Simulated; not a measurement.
Results of a calculation; reference values are marked as such.
Ac2+, configuration [Hg] 6p5.75 7s1 6d0.25 (fractional occupations, a model configuration). Code: a radial shooting solver on a logarithmic mesh with Libxc functionals. Model: Dirac Kohn-Sham, OLYP, spin-unpolarised, spherical densities, finite nucleus; open shells fill j = l - 1/2 first; Fermi nuclear charge, rms radius 5.6697 fm.

Normalised radial functions P(r) = r R(r) (large component), r in bohr:

```
   r/bohr * 5d5/2, o 6p1/2 (the largest magnitude, 1.14, reaches the edge; | marks zero, & curves that meet)
 0.001259                             &
 0.001747                             &
 0.002406                             &
 0.003313                             *o
 0.004563                             *o
 0.006284                             *o
 0.008654                             * o
  0.01201                             *  o
  0.01654                             |* o
  0.02278                             |*  o
  0.03137                             |  *o
  0.04321                             | o  *
   0.0595                            o|       *
  0.08194                         o   |         *
   0.1137                        o    |        *
   0.1566                            o| *
   0.2157                    *        |     o
   0.2971              *              |      o
   0.4091                       *   o |
   0.5634                  o          |            *
   0.7821                       o     |                          *
    1.077                             |         o              *
    1.483                             |            *       o
    2.043                             |   *             o
    2.813                             |*      o
    3.874                             * o
    5.377                             &
    7.405                             &
     10.2                             &
    14.04                             &
```

5d5/2: eigenvalue -92.445 eV, 2 radial nodes at r = 0.166, 0.457 bohr, <r> = 0.972 bohr, 90 % of the charge inside 1.42 bohr. 6p1/2: eigenvalue -39.431 eV, 4 radial nodes at r = 0.0553, 0.163, 0.382, 0.881 bohr, <r> = 1.78 bohr, 90 % of the charge inside 2.54 bohr.

Time and hardware: the run behind this took 0.27 s of wall time on one thread (processor not recorded).
